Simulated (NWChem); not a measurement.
System: C2H5AlFN; SMILES of its parts CC#N.[F][AlH2]

```xyz
10

Al    -1.1527     0.1280    -1.2898
H     -1.1746    -1.3767    -1.8202
H     -2.4461     0.7975    -0.6385
F     -0.1306     1.1793    -2.1241
C      1.4606    -0.4074     2.5107
C      0.6426    -0.2458     1.3300
N     -0.0064    -0.1142     0.3884
H      1.2623     0.4132     3.2151
H      2.5229    -0.3937     2.2282
H      1.2276    -1.3662     2.9956
```
Atoms are numbered in this order, from 1.

Results from NWChem. Geometry: optimised at PBE0/def2-SVP. GIAO values for the isolated, static molecule; σ is the absolute isotropic shielding, δ = σ(reference) − σ with the isolated reference molecule computed at the same levels (13C: tetramethylsilane, 19F: trichlorofluoromethane, 1H: tetramethylsilane).

For level KT2/pcSseg-1:

```
Property      Value
-----------  ------
σ Al1 (ppm)   453.5
δ F4 (ppm)   -218.3
δ C6 (ppm)    114.4
```

Q: Estimate the same quantities for level PBE/pcSseg-1.

A: 
* **σ Al1 (ppm)**: 440.9
* **δ F4 (ppm)**: -212.2
* **δ C6 (ppm)**: 121.8
